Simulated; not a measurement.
Calculated with an electronic-structure code (gas phase, PBE0-D4/def2-TZVP geometries, no zero-point term in ΔE). CBS: MP2 limit from def2 TZ/QZ plus the TZ coupled-cluster correction, frozen cores. def2 core potentials past Kr. For In outer-core shells are correlated without core-valence functions, which leaves a few kJ/mol of doubt a bond. One conformer a species, not always the lowest.

Consider the formal exchange of groups at a C–C bond: `CBCCCl` + `[CH3][InH2]` → `[CH3][InH][CH2]Cl` + `CBC`.

```json
{"species": "`CBCCCl`", "CCSD(T)/CBS(def2) energy (Eh)": "-603.54862"}
{"species": "`[CH3][InH2]`", "CCSD(T)/CBS(def2) energy (Eh)": "-230.83861"}
{"species": "`[CH3][InH][CH2]Cl`", "CCSD(T)/CBS(def2) energy (Eh)": "-729.28353"}
{"species": "`CBC`", "CCSD(T)/CBS(def2) energy (Eh)": "-105.11307"}
```

**Question.** Work out ΔE.

**Answer.** ΔE = (-729.28353) + (-105.11307) − (-603.54862) − (-230.83861) = -0.00937 Eh = -5.9 kcal/mol.

Largest T1 diagnostic among the species: 0.013.

In def2-TZVPP, CCSD(T) changes the Hartree–Fock value by −2.6 kcal/mol (the triples alone add −0.5 kcal/mol) and MP2 changes it by −3.7 kcal/mol. From PBE to PBE0 (25 % exact exchange), in def2-TZVPP and without D4, ΔE moves by +1.0 kcal/mol.

Wall-clock times of runs on species here (7 to 13 atoms): PBE0-D4/def2-TZVPP single point (4 runs), 1.6 to 3 s each; PBE0-D4/def2-TZVP vibrational analysis (3 runs), 88 s to 2.8 min each. They ran on 2 to 4 threads of Arm Neoverse V2 or Intel Xeon 6975P-C (where recorded). Some hosts were shared, and the program was a development build.
